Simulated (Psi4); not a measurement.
Intended: CH3N2S, charge -1, singlet, geometry from GFN2-xTB (a state made from the parent by changing its charge) (a gas-phase anion, which may not be bound at this level), CCSD/STO-3G in Psi4 1.11.

Input for Psi4:
```
memory 2 GB

molecule mol {
1 -1
N     0.915938   -1.019820    0.875648
C     0.032541   -0.309815    0.269274
N    -1.306982   -0.640045    0.523383
S     0.251260    1.008740   -0.793753
H     1.858249   -0.677639    0.693336
H    -1.419862   -1.594273    0.841092
H    -1.916481   -0.389977   -0.243255
}

set {
  basis sto-3g
  reference rhf
}

energy('ccsd')
print_variables()
```

Output, abridged:

```
Traceback (most recent call last):
  File "psi4", line 375, in <module>
  File "<string>", line 15, in <module>
  File "site-packages/psi4/driver/molutil.py", line 285, in geometry
  File "site-packages/qcelemental/molparse/from_string.py", line 263, in from_string
  File "site-packages/qcelemental/molparse/from_string.py", line 237, in from_string
  File "site-packages/qcelemental/molparse/from_string.py", line 218, in parse_as_psi4_ish

qcelemental.exceptions.MoleculeFormatError: Unprocessable Molecule remnants under [psi4, xyz, xyz+, psi4+]:
1 -1

Printing out the relevant lines from the Psithon --> Python processed input file:
    from psi4.driver.wrapper_database import database, db, DB_RGT, DB_RXN
    from psi4.driver.wrapper_autofrag import auto_fragments
    psi4_io = core.IOManager.shared_object()
    core.set_memory_bytes(2000000000)

--> mol = geometry("""
    1 -1
    N     0.915938   -1.019820    0.875648
    C     0.032541   -0.309815    0.269274
    N    -1.306982   -0.640045    0.523383
    S     0.251260    1.008740   -0.793753

!------------------------------------------------------------------!
!                                                                  !
!  Unprocessable Molecule remnants under [psi4, xyz, xyz+, psi4+]: !
! 1 -1                                                             !
!                                                                  !
!------------------------------------------------------------------!
```

Question: Find the mistake and give the fix.

Answer: Charge and multiplicity are swapped. The program stops before any SCF cycle: `qcelemental.exceptions.MoleculeFormatError: Unprocessable Molecule remnants under [psi4, xyz, xyz+, psi4+]:`. Mend: -1 1.
```diff
 molecule mol {
-1 -1
+-1 1
```
The mended run converges to -539.80690 Eh.
